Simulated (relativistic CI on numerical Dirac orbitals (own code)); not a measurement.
Radial Dirac CI calculation of Fl II.

Command:

```sh
python run_levels.py task.json out
```

Input:

```
atom Fl  Z=114  charge=1  electrons=113
nucleus A=290  rms_radius_fm=5.4932
hamiltonian dirac-coulomb  breit=off  qed=on  c_scale=1
orbitals kli  potential=per-configuration
slater_scale 0.5
correlation none
mixing on
grid step=0.0125 r_max=196.9
scf mixing=0.4 start=green max_iterations=150 tolerance=2e-08 node_fill=0.05
configurations
  [Rn] 5f14 6d10 7s2 7p
  [Rn] 5f14 6d10 7s2 7d
  [Rn] 5f14 6d10 7s2 8s
end
```

Output:

```
SCF 1: [Rn] 5f14 6d10 7s2 7p
 iter      energy (Ha)   residual   last orbital (Ha)
    1    -49686.782377   3.23e+00     -0.72694
    2    -49731.314453   1.51e+00     -0.45568
    3    -49737.241322   5.99e-01     -0.41808
    4    -49738.441450   8.58e-02     -0.42757
    5    -49738.448913   3.10e-02     -0.42142
    6    -49738.455552   1.11e-02     -0.41767
    7    -49738.458836   3.04e-03     -0.41945
    8    -49738.458368   1.70e-04     -0.41898
    9    -49738.458351   9.45e-05     -0.41891
   10    -49738.458369   3.84e-06     -0.41893
   11    -49738.458368   1.32e-06     -0.41893
   12    -49738.458368   2.91e-08     -0.41893
   13    -49738.458368   2.05e-09     -0.41893
SCF 2: [Rn] 5f14 6d10 7s2 7d
 iter      energy (Ha)   residual   last orbital (Ha)
    1    -49687.043421   3.22e+00     -0.27475
    2    -49731.015362   1.51e+00     -0.21173
    3    -49736.973023   5.98e-01     -0.20166
    4    -49738.165466   7.84e-02     -0.20083
    5    -49738.171379   2.95e-02     -0.19963
    6    -49738.178422   1.04e-02     -0.19876
    7    -49738.181350   2.54e-03     -0.19898
    8    -49738.180919   2.08e-04     -0.19889
    9    -49738.180978   2.89e-05     -0.19889
   10    -49738.180986   1.04e-05     -0.19889
   11    -49738.180984   1.90e-06     -0.19889
   12    -49738.180983   1.65e-08     -0.19889
SCF 3: [Rn] 5f14 6d10 7s2 8s
 iter      energy (Ha)   residual   last orbital (Ha)
    1    -49687.174650   3.22e+00     -0.37289
    2    -49731.081535   1.51e+00     -0.29667
    3    -49737.063994   5.93e-01     -0.28081
    4    -49738.242501   7.97e-02     -0.27967
    5    -49738.248386   2.90e-02     -0.27797
    6    -49738.255066   1.02e-02     -0.27682
    7    -49738.258000   2.63e-03     -0.27717
    8    -49738.257492   4.45e-04     -0.27705
    9    -49738.257599   2.20e-05     -0.27706
   10    -49738.257605   8.10e-06     -0.27706
   11    -49738.257603   1.42e-06     -0.27706
   12    -49738.257603   9.81e-09     -0.27706
orbital energies (Ha): 6s -6.2674  6p1/2 -4.7494  6p3/2 -2.8352  6d3/2 -1.0982  6d5/2 -0.9403  7s -0.9321  7p1/2 -0.6009  7p3/2 -0.4189
configuration averages (Ha): Dirac-Coulomb, Breit, QED
  7p                          -49738.458368    0.000000   61.030053
  7d                          -49738.180983    0.000000   61.029969
  8s                          -49738.257603    0.000000   61.030300
levels: no., configuration, term, J, E (cm-1), weight
   1 7p                     2P*  1/2              0.0  1.00
   2 7p                     2P*  3/2          43862.9  1.00
   3 8s                     2S   1/2          73359.0  1.00
   4 7d                     2D   3/2          89526.2  1.00
   5 7d                     2D   5/2          90486.4  1.00
lowest total energy -49677.561552 Ha
end: converged
```

Against the reference input this run has: Breit term off, nuclear radius 5.4932 fm, Slater scale 0.5. The reference run ends at -49569.260932 Ha with Breit and QED terms. With a changed speed of light or nuclear radius the levels are not those of the real ion, and the QED model is not rescaled.

With so few configurations and no correlation, terms lie too far apart (by 10 to 50 % or more near neutrality), their order can be wrong, and levels of other configurations are missing.
